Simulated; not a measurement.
Someone proposes this structure and relaxes it. SH3, start shape: T-shaped.

```xyz
4

S     -0.3416     0.0000     0.0000
H     -0.3416     0.0000     1.3662
H     -0.3416     0.0000    -1.3662
H      1.0247     0.0000     0.0000
```
Charge 0, spin multiplicity 2.

Describe the outcome of relaxing it with frozen-core MP2/def2-TZVP, unrestricted.

After 6 energy evaluations the energy has fallen by 22.37 kJ/mol and the intended bonds are there, in a shape that is T-shaped. The end point (C2v): saddle of order 2, 458i, 357i cm⁻¹. The lowest imaginary mode moves mainly H2, H3. The symmetry of the start probably held the run here.
Followed downhill from there, the structure relaxes by a further 2.48 kJ/mol and now the bonds are those of the previous point, in a shape that is T-shaped and slightly pyramidal (now against before: sorted bond angles differing by up to 21°). The end point (Cs): minimum.

Final geometry:
Bond lengths (Å): S1–H2 1.481, S1–H3 1.481, S1–H4 1.330; angles (°): H2–S1–H3 158.6, H2–S1–H4 89.0, H3–S1–H4 89.0.

Another start of this set ends 49.6 kJ/mol lower at this level (H2S + H, closest contact H···H 3.88 Å; Cs). At the end point <S²> of the reference = 0.79. Bonds are judged by distance (1.2 times the sum of covalent radii, 1.32 for bridging hydrogen, 1.5 where pieces are held stiffly; atoms across a flat four-ring of two O, N, S or halogen bridges, and doubly bridged s-block atoms, are not joined).
